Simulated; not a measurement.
Polarisability of the curium ion Cm5+, [Rn] 5f5, at imaginary frequency. Calculated with a radial shooting solver on a logarithmic mesh with Libxc functionals: scalar-relativistic Kohn-Sham, LDA (Slater exchange, Perdew-Wang correlation), spin-polarised, spherical densities, finite nucleus; open shells are filled with parallel spins first (spin-orbit coupling, left out, can overturn this in heavy ions); Fermi nuclear charge, rms radius 5.8153 fm. Response by self-consistent Sternheimer equations with the Hartree and adiabatic LDA kernel, the relativistic mass of each level held fixed and spin-orbit coupling left out.

w (hartree),alpha1(iw) (bohr^3)
0.00266,5.217
0.0143,5.216
0.0360,5.213
0.0697,5.203
0.118,5.177
0.186,5.119
0.280,5.004
0.413,4.789
0.605,4.415
0.892,3.818
1.35,2.977
2.12,1.997
3.59,1.095
6.94,0.4422
17.5,0.1037

Static values: alpha1 = 5.217 bohr^3 (0.7730 angstrom^3; uncoupled 9.762). C6 = 33.53, triple-dipole C9 = 123.1 atomic units. One-pole (London) frequency 4 C6 / (3 alpha1^2) = 1.643 hartree, against 2.369 for minus the highest occupied eigenvalue.

Run time: the run behind this took 1.5 s on one thread (processor not recorded).
